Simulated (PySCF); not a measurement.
**At (astatine, neutral) across methods**

[Xe] 4f14 5d10 6s1 6p6, 2S determinant (an excited configuration). All numbers are calculated (PySCF 2.14, the spin-free X2C one-electron Hamiltonian (Gaussian nucleus), in aug-cc-pVTZ-DK3 (9s8p6d3f, 84 functions)).

```json
{"method": "M06", "E (hartree)": "-22870.89", "mean ε 6s α (eV)": "-21.702", "mean ε 6p α (eV)": "-8.411", "mean ε 6p β (eV)": "-7.490", "Σ⟨r²⟩ (bohr²)": "78.74", "⟨S²⟩": "0.754"}
{"method": "PBE", "E (hartree)": "-22870.82", "mean ε 6s α (eV)": "-20.475", "mean ε 6p α (eV)": "-7.569", "mean ε 6p β (eV)": "-7.035", "Σ⟨r²⟩ (bohr²)": "77.85", "⟨S²⟩": "0.752"}
{"method": "PBE0", "E (hartree)": "-22870.44", "mean ε 6s α (eV)": "-22.659", "mean ε 6p α (eV)": "-8.828", "mean ε 6p β (eV)": "-7.855", "Σ⟨r²⟩ (bohr²)": "77.77", "⟨S²⟩": "0.756"}
{"method": "LDA", "E (hartree)": "-22857.13", "mean ε 6s α (eV)": "-20.718", "mean ε 6p α (eV)": "-7.709", "mean ε 6p β (eV)": "-7.243", "Σ⟨r²⟩ (bohr²)": "77.63", "⟨S²⟩": "0.751"}
{"method": "UHF", "E (hartree)": "-22864.09465", "mean ε 6s α (eV)": "-28.394", "mean ε 6p α (eV)": "-11.874", "mean ε 6p β (eV)": "-9.208", "Σ⟨r²⟩ (bohr²)": "79.39", "⟨S²⟩": "0.786"}
{"method": "r2SCAN", "E (hartree)": "-22870.63", "mean ε 6s α (eV)": "-21.377", "mean ε 6p α (eV)": "-7.998", "mean ε 6p β (eV)": "-7.196", "Σ⟨r²⟩ (bohr²)": "77.69", "⟨S²⟩": "0.758"}
{"method": "r2SCAN0", "E (hartree)": "-22870.32", "mean ε 6s α (eV)": "-23.351", "mean ε 6p α (eV)": "-9.139", "mean ε 6p β (eV)": "-7.953", "Σ⟨r²⟩ (bohr²)": "77.77", "⟨S²⟩": "0.762"}
```

Spin-orbit coupling, which splits the p, d and f shells strongly at this Z, is absent.
